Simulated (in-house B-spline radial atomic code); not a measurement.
Radial electron density of Fr⁷⁺, [Xe] 4f14 5d10 6s2. Level of theory: Dirac-Hartree-Fock, average of configuration, Fermi nucleus of rms radius 5.6951 fm; calculated with a radial B-spline atomic code at the basis-set limit.

Columns: r (bohr), 4πr²n(r) (electrons per bohr), bar.

```
0.000354    3.732 #
0.000438     5.16 #
0.000544    7.131 ##
0.000674    9.757 ###
0.000836    13.28 ####
 0.00104    18.01 #####
 0.00129     24.1 ######
 0.00159    31.65 ########
 0.00198    41.54 ###########
 0.00245    53.23 ##############
 0.00304    67.07 ##################
 0.00377    82.41 ######################
 0.00468    98.35 ##########################
  0.0058      113 ##############################
 0.00719    124.5 #################################
 0.00892    130.6 ###################################
  0.0111      130 ###################################
  0.0137    124.2 #################################
   0.017    117.2 ###############################
  0.0211    115.9 ###############################
  0.0262    125.8 ##################################
  0.0324    144.9 #######################################
  0.0402    162.5 ############################################
  0.0499    164.3 ############################################
  0.0619    148.3 ########################################
  0.0767    133.3 ####################################
  0.0951    139.6 #####################################
   0.118    157.1 ##########################################
   0.146    150.7 ########################################
   0.181    115.6 ###############################
   0.225    93.67 #########################
   0.279      105 ############################
   0.346    108.8 #############################
   0.429    79.74 #####################
   0.532    46.79 #############
    0.66    33.85 #########
   0.818    29.59 ########
    1.01     21.5 ######
    1.26    11.62 ###
    1.56    5.246 #
    1.94    1.908 #
     2.4   0.5073 
    2.98  0.07572 
    3.69 0.005457 
    4.58 0.0001446 
    5.68 1.148e-06
```

On this grid the curve has 4 maxima, near 0.00892, 0.0499, 0.118, 0.346 bohr.

The 6s1/2 radial function P(r) = rR(r), positive near the nucleus, with its small component Q(r) (sign convention: Q ≈ (P' + κP/r)/2c):

```tsv
r (bohr)	P	Q
0.00023	0.01857	-0.005906
0.000354	0.02583	-0.008781
0.000544	0.03547	-0.01251
0.000836	0.04807	-0.0174
0.00129	0.06411	-0.02378
0.00198	0.08282	-0.03166
0.00304	0.1022	-0.04091
0.00468	0.1169	-0.05058
0.00719	0.1156	-0.05806
0.0111	0.08097	-0.05879
0.0211	-0.05712	-0.03458
0.0324	-0.1631	-0.0005591
0.0499	-0.1512	0.02994
0.0767	0.06756	0.0275
0.118	0.2572	-0.008034
0.181	-0.02248	-0.02262
0.279	-0.3629	0.005962
0.429	0.1499	0.0141
0.66	0.5135	-0.006908
1.01	-0.3554	-0.007931
1.56	-0.9598	0.002622
2.4	-0.4597	0.002978
3.69	-0.05164	0.000415
```

Run time: a run of the calculation behind this took 1.5 s on one thread (processor not recorded).
